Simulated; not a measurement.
Values are calculated unless marked as measured or tabulated.
Task: Species: No+. Configuration: [Xe] 4f14 5d10 5f14 6s1.5 6p6 7s1.5 (fractional occupations, a model configuration). Code: a radial shooting solver on a logarithmic mesh with Libxc functionals. Model: Dirac Kohn-Sham, PBE, spin-unpolarised, spherical densities, finite nucleus; Fermi nuclear charge, rms radius 5.9 fm (estimated from 0.836 A^(1/3) + 0.57 fm). Some entries of the table are withheld. Estimate them.

orbital  occ.  eigenvalue (eV)  r(max) (bohr)  <r> (bohr)
1s1/2       2              (1)       0.006636     0.01162
2s1/2       2        -29085.21        0.04114     0.04784
2p1/2       2        -28199.31        0.02831     0.03804
2p3/2       4        -21713.20        0.03864     0.04974
3s1/2       2        -7577.977         0.1170      0.1253
3p1/2       2        -7160.517         0.1074      0.1169
3p3/2       4        -5626.272         0.1276      0.1377
3d3/2       4        -4970.224        0.09730      0.1180
3d5/2       6        -4680.175         0.1025      0.1240
4s1/2       2        -2044.908         0.2592         (2)
4p1/2       2        -1848.321         0.2540      0.2666
4p3/2       4        -1428.163         0.2920      0.3060
4d3/2       4        -1118.595         0.2784      0.2991
4d5/2       6        -1044.897         0.2888      0.3103
4f5/2       6        -636.9449         0.2400      0.2921
4f7/2       8        -616.2317         0.2445      0.2974
5s1/2       2        -479.0241         0.5250      0.5464
5p1/2       2        -396.5568         0.5344      0.5613
5p3/2       4        -286.0107         0.6094      0.6439
5d3/2       4        -165.4933         0.6423      0.7008
5d5/2       6        -149.2784         0.6656      0.7288
6s1/2     1.5         -72.9776          1.098       1.205
6p1/2       2         -48.1681          1.186       1.339
6p3/2       4         -31.2884          1.410       1.626
5f5/2       6         -16.7483         0.7771         (3)
5f7/2       8         -14.3775         0.7943         (4)
7s1/2     1.5              (5)          2.878       3.315

Result: 
(1) 1s1/2 eigenvalue (eV): -149477.8
(2) 4s1/2 <r> (bohr): 0.2700
(3) 5f5/2 <r> (bohr): 1.022
(4) 5f7/2 <r> (bohr): 1.061
(5) 7s1/2 eigenvalue (eV): -10.5689

The run behind this took 0.19 s on one thread (processor not recorded).
